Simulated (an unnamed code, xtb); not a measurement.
One start, two levels: H6O3Si3, drawn as O[SiH2][Si@@]1(O)O[SiH2]1.

```xyz
12

Si     0.4525    -0.9362     1.1941
O     -0.3848     1.8514    -0.2137
Si     0.5638     1.7479    -1.6441
O     -2.0957    -0.2428    -0.9517
Si    -0.4877     0.1590    -0.5085
O      0.3520    -2.6253     0.9096
H     -0.2565    -0.6027     2.4385
H      1.8635    -0.5378     1.3072
H     -0.1513     2.3574    -2.7751
H      1.9830     1.9723    -1.3315
H     -2.6230    -0.1065    -0.1247
H      0.7843    -3.0369     1.6997
```
Charge 0, spin multiplicity 1.

With GFN2-xTB as run in xtb 6.7.1 the first stationary point (minimum) lies 15.8 kcal/mol below the start; the intended bonds are there; point group C1.

### Question
What does PBE0/def2-TZVP, restricted (unnamed code) give from the same start?

### Answer
The same connectivity: the first stationary point (minimum) lies 12.7 kcal/mol below the start; the intended bonds are there; point group C1.
Bond lengths (Å): Si1–Si5 2.350, Si1–O6 1.663, Si1–H7 1.490, Si1–H8 1.490, O2–Si3 1.707, O2–Si5 1.681, Si3–Si5 2.197, Si3–H9 1.485, Si3–H10 1.486, O4–Si5 1.639, O4–H11 0.963, O6–H12 0.958; angles (°): Si5–Si1–O6 100.2, Si5–Si1–H7 113.1, Si5–Si1–H8 113.2, O6–Si1–H7 111.6, O6–Si1–H8 111.2, H7–Si1–H8 107.5, Si3–O2–Si5 80.9, O2–Si3–Si5 49.1, O2–Si3–H9 113.5, O2–Si3–H10 113.7, Si5–Si3–H9 124.2, Si5–Si3–H10 126.3, H9–Si3–H10 109.4, Si5–O4–H11 114.3 (the first ones only). PBE0: Another start of this set ends 41.1 kcal/mol lower at this level (O[SiH2][SiH]1O[SiH2]O1; C1). Bonds are judged by distance (1.2 times the sum of covalent radii, 1.32 for bridging hydrogen, 1.5 where pieces are held stiffly; atoms across a flat four-ring of two O, N, S or halogen bridges, and doubly bridged s-block atoms, are not joined).
